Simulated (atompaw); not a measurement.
# Cutoff test, Ba, PAW (atompaw)

```
Element                 : Ba (Z = 56)
Generator               : atompaw 4.2.0.5
Type                    : PAW
Functional              : LDA (PW92)
Relativity              : scalar-relativistic
Frozen core             : [Kr] 4d10 5s2
Valence charge          : 8
Reference configuration : 5p6 5d0 6s1.75 6p0 (charge +0.25)
Partial waves           : 6s (bound): rc 3.00 bohr; 6s channel at 2 Ry: rc 3.00 bohr; 5p (bound): rc 2.45 bohr; 6p (bound, empty): rc 2.85 bohr; 5d (bound, empty): rc 3.00 bohr; 5d channel at 3.95 Ry: rc 3.00 bohr; 4f channel at 0.5 Ry: rc 3.00 bohr
Local potential         : bessel scheme, radius 2.25 bohr
Core correction         : smooth core density matched at 1.60 bohr
Augmentation charge     : sinc compensation charge, radius 2.30 bohr; PAW radius 3.00 bohr; waves and projectors: custom polynom2 7 10 vanderbiltortho
```

The pseudo-atom Hamiltonian at the reference potential is diagonalised in spherical Bessel functions j_l(qr) that vanish at 20 bohr, with q² up to the cutoff. All-electron valence levels (Ry): 6s -0.3243, 5p -1.4793, 6p -0.1603, 5d -0.2447.

Q: How do the lowest levels (Ry) of each channel move with the cutoff, and are there ghosts?

A:

```json
{"cutoff (Ry)": "8", "s #1": "-1.6617", "s #2": "-0.3235", "s #3": "-0.0407", "p #1": "-1.3477", "p #2": "-0.1561", "p #3": "0.0079", "d #1": "-0.2337", "d #2": "-0.0008", "f #1": "0.0467", "f #2": "0.1464", "Σ f·Δε (mRy)": "790.9"}
{"cutoff (Ry)": "12", "s #1": "-1.6714", "s #2": "-0.3238", "s #3": "-0.0407", "p #1": "-1.4646", "p #2": "-0.1597", "p #3": "0.0071", "d #1": "-0.2426", "d #2": "-0.0025", "f #1": "0.0467", "f #2": "0.1464", "Σ f·Δε (mRy)": "88.9"}
{"cutoff (Ry)": "18", "s #1": "-1.6715", "s #2": "-0.3241", "s #3": "-0.0408", "p #1": "-1.4748", "p #2": "-0.1600", "p #3": "0.0066", "d #1": "-0.2435", "d #2": "-0.0026", "f #1": "0.0467", "f #2": "0.1464", "Σ f·Δε (mRy)": "27.1"}
{"cutoff (Ry)": "25", "s #1": "-1.6715", "s #2": "-0.3242", "s #3": "-0.0408", "p #1": "-1.4779", "p #2": "-0.1601", "p #3": "0.0065", "d #1": "-0.2443", "d #2": "-0.0028", "f #1": "0.0467", "f #2": "0.1464", "Σ f·Δε (mRy)": "8.8"}
{"cutoff (Ry)": "40", "s #1": "-1.6716", "s #2": "-0.3242", "s #3": "-0.0408", "p #1": "-1.4789", "p #2": "-0.1602", "p #3": "0.0063", "d #1": "-0.2445", "d #2": "-0.0028", "f #1": "0.0467", "f #2": "0.1464", "Σ f·Δε (mRy)": "2.7"}
{"cutoff (Ry)": "50", "s #1": "-1.6716", "s #2": "-0.3242", "s #3": "-0.0408", "p #1": "-1.4791", "p #2": "-0.1603", "p #3": "0.0062", "d #1": "-0.2446", "d #2": "-0.0028", "f #1": "0.0467", "f #2": "0.1464", "Σ f·Δε (mRy)": "1.2"}
{"cutoff (Ry)": "60", "s #1": "-1.6716", "s #2": "-0.3242", "s #3": "-0.0408", "p #1": "-1.4792", "p #2": "-0.1603", "p #3": "0.0062", "d #1": "-0.2446", "d #2": "-0.0028", "f #1": "0.0467", "f #2": "0.1464", "Σ f·Δε (mRy)": "0.7"}
{"cutoff (Ry)": "80", "s #1": "-1.6716", "s #2": "-0.3242", "s #3": "-0.0408", "p #1": "-1.4793", "p #2": "-0.1603", "p #3": "0.0062", "d #1": "-0.2446", "d #2": "-0.0028", "f #1": "0.0467", "f #2": "0.1464", "Σ f·Δε (mRy)": "0.3"}
{"cutoff (Ry)": "400", "s #1": "-1.6716", "s #2": "-0.3243", "s #3": "-0.0408", "p #1": "-1.4793", "p #2": "-0.1603", "p #3": "0.0062", "d #1": "-0.2447", "d #2": "-0.0028", "f #1": "0.0467", "f #2": "0.1464", "Σ f·Δε (mRy)": "0.0"}
```

Result: ghost state, extra bound levels that the all-electron valence spectrum of the same l lacks: s at -22.7 eV (a true bound ghost makes a file unfit for plane-wave use); 10 mRy is reached at 25 Ry and 1 mRy at 60 Ry.

Time and hardware: the atompaw run behind this took 8.8 s of wall time on one thread (processor not recorded).
